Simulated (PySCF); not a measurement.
Si(Cl)3(SiH3) (Cl₃H₃Si₂), SMILES [SiH3][Si](Cl)(Cl)Cl. Atoms are numbered in the order given.

```xyz
8

Si     0.0000     0.0000     2.2806
Si     0.0000     0.0000    -0.0527
Cl    -1.6798    -0.9698    -0.7737
Cl     1.6798    -0.9698    -0.7737
Cl     0.0000     1.9396    -0.7737
H     -1.2221     0.7056     2.7561
H      1.2221     0.7056     2.7561
H      0.0000    -1.4112     2.7561
```
Charge 0, spin multiplicity 1.

Geometry: B3LYP-D3(BJ)/def2-SVP.

These are HF/def2-TZVP (PySCF) values and carry that method's errors.

ESP charges are fitted to the potential on shells at 1.4 to 2.0 van der Waals radii. Atomic charges (e):

```tsv
atom	meta-Löwdin	Mulliken	ESP fit	IAO	Löwdin
Si1	0.38	0.13	0.24	0.49	0.19
Si2	0.89	0.76	0.10	0.96	-0.70
Cl3	-0.32	-0.28	-0.07	-0.34	0.21
Cl4	-0.32	-0.28	-0.07	-0.34	0.21
Cl5	-0.32	-0.28	-0.07	-0.34	0.21
H6	-0.11	-0.02	-0.04	-0.14	-0.04
H7	-0.11	-0.02	-0.04	-0.14	-0.04
H8	-0.11	-0.02	-0.04	-0.14	-0.04
```

Computed Mayer and Wiberg (Löwdin basis) orders of the bonds:
| bond | Mayer | Wiberg |
|---|---|---|
| Si1–Si2 | 0.95 | 1.10 |
| Si2–Cl3 | 1.09 | 1.79 |
| Si2–Cl4 | 1.09 | 1.79 |
| Si2–Cl5 | 1.09 | 1.79 |
| Si1–H6 | 0.96 | 0.96 |
| Si1–H7 | 0.96 | 0.96 |
| Si1–H8 | 0.96 | 0.96 |
